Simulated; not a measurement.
Kinetic energies: the exact non-interacting value of the Kohn-Sham orbitals and orbital-free approximations, in hartree. Species: Ru3+ [Kr] 4d5; Tc [Kr] 4d5 5s2. Method: non-relativistic Kohn-Sham, exchange-only PBE, spin-polarised, spherical densities, point nucleus; computed with a radial shooting solver on a logarithmic mesh with Libxc functionals. Every spin shell is full or empty, so the densities are truly spherical. Functionals are evaluated on that one density, not self-consistently.

| functional | Ru3+ | Tc |
|---|---|---|
| exact | 4439.15 | 4204.26 |
| Thomas-Fermi | 4195.3 | 3971.7 |
| TF + vW | 6122.1 | 5809.1 |
| TF + vW/9 | 4409.4 | 4175.9 |
| TF + vW/5 | 4580.7 | 4339.2 |
| LC94 | 4442.8 | 4207.6 |
| APBEK | 4445.5 | 4210.3 |
| revAPBEK | 4454.1 | 4218.4 |
| Perdew 92 | 4409.8 | 4176.3 |
| Thakkar | 4416.4 | 4183.0 |
| LKT | 5336.2 | 5060.2 |
| PG1 | 5145.7 | 4878.4 |
| DePristo-Kress | 4436.5 | 4201.6 |
| Ernzerhof | 4422.9 | 4188.6 |

Of two timed runs behind this, the shorter needed 0.17 s of wall time and the longer 0.2 s, on one thread (processor not recorded).
